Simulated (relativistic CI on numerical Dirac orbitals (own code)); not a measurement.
Radial parameters of Ds LXXXIV

Method of calculation: Dirac-Coulomb-Breit CI, orbitals from a KLI potential per configuration, model QED, unscaled Slater integrals (own radial code, finite nucleus).

Slater integrals F^k, G^k are unscaled and averaged over j, outside the closed core [Ne]; ζ comes from projecting the Hamiltonian with its Breit term on Σ l·s of the shell.

- 3s²3p⁶3d⁹: ζ(3d) = 1.4113e+06 cm⁻¹; <r>(3d) = 0.1063, <r^2>(3d) = 0.01311 (bohr units).
- 3s²3p⁵3d¹⁰: ζ(3p) = 1.33e+07 cm⁻¹; <r>(3p) = 0.1139, <r^2>(3p) = 0.01526 (bohr units).
- 3s²3p⁶3d⁸4s: F^2(3d,3d) = 960130, F^4(3d,3d) = 619350, ζ(3d) = 1.4235e+06, G^2(3d,4s) = 120310 cm⁻¹; <r>(3d) = 0.1059, <r^2>(3d) = 0.01302, <r>(4s) = 0.2122, <r^2>(4s) = 0.05106 (bohr units).

Problem. Give the Racah parameters of the d shell in 3s²3p⁶3d⁸4s.

Solution. B = F²/49 − 5F⁴/441 = 12572 cm⁻¹ and C = 35F⁴/441 = 49155 cm⁻¹.

Averages of the first 10 configurations, taken without configuration mixing, which lowers the lowest level and can move excited configurations by several eV; other configurations of the list can lie among them:

```json
{"Configuration": "3s²3p⁶3d⁹", "Parity": "even", "States": "10", "Average energy above the lowest level (eV)": "176.2"}
{"Configuration": "3s²3p⁵3d¹⁰", "Parity": "odd", "States": "6", "Average energy above the lowest level (eV)": "1925.4"}
{"Configuration": "3s3p⁶3d¹⁰", "Parity": "even", "States": "2", "Average energy above the lowest level (eV)": "4035.3"}
{"Configuration": "3s²3p⁶3d⁸4s", "Parity": "even", "States": "90", "Average energy above the lowest level (eV)": "4266.0"}
{"Configuration": "3s²3p⁶3d⁸4p", "Parity": "odd", "States": "270", "Average energy above the lowest level (eV)": "5066.3"}
{"Configuration": "3s²3p⁶3d⁸4d", "Parity": "even", "States": "450", "Average energy above the lowest level (eV)": "5733.7"}
{"Configuration": "3s²3p⁴3d¹⁰4s", "Parity": "even", "States": "30", "Average energy above the lowest level (eV)": "7751.9"}
{"Configuration": "3s²3p⁵3d⁹4s", "Parity": "odd", "States": "120", "Average energy above the lowest level (eV)": "6002.1"}
{"Configuration": "3s²3p⁶3d⁸4f", "Parity": "odd", "States": "630", "Average energy above the lowest level (eV)": "6093.6"}
{"Configuration": "3s²3p⁶3d⁷4s²", "Parity": "even", "States": "120", "Average energy above the lowest level (eV)": "8412.7"}
```

The run behind this took 1.1 s of wall time on one thread (processor not recorded).
